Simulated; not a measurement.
Kinetic energies: the exact non-interacting value of the Kohn-Sham orbitals and orbital-free approximations, as 100 (|E| - |E exact|)/|E exact|, negative where the magnitude is too small. Species: In+ [Kr] 4d10 5s2; Te4+ [Kr] 4d10 5s2; Xe3+ [Kr] 4d10 5s2 5p3; Tc+ [Kr] 4d5 5s1; Rn74+ [Ne] 3s2. Calculated with a radial shooting solver on a logarithmic mesh with Libxc functionals: non-relativistic Kohn-Sham, PBE, spin-polarised, spherical densities, point nucleus. Every spin shell is full or empty, so the densities are truly spherical. Functionals are evaluated on that one density, not self-consistently.

functional,In+,Te4+,Xe3+,Tc+,Rn74+
exact (hartree),5739.59,6608.06,7229.39,4204.27,14725.4
Thomas-Fermi,-5.32,-5.24,-5.19,-5.53,-6.45
von Weizsacker,-58.17,-58.94,-59.45,-56.29,-47.13
TF + vW,+36.52,+35.83,+35.36,+38.18,+46.41
TF + vW/9,-0.67,-0.67,-0.68,-0.67,-0.58
TF + vW/5,+3.05,+2.98,+2.92,+3.21,+4.12
APBEK,+0.13,+0.12,+0.10,+0.15,+0.22
revAPBEK,+0.31,+0.29,+0.27,+0.34,+0.50
Perdew 92,-0.66,-0.66,-0.68,-0.66,-0.57
Thakkar,-0.55,-0.58,-0.61,-0.50,-0.26
Pearson,-0.91,-0.91,-0.91,-0.95,-1.31
PG1,+15.20,+14.86,+14.62,+16.05,+20.86
DePristo-Kress,-0.08,-0.10,-0.12,-0.06,+0.01
Ernzerhof,-0.39,-0.40,-0.42,-0.36,-0.04

Cost: 5 timed runs behind this took 0.17 to 0.27 s of wall time each (median 0.25 s), on one thread (processor not recorded).
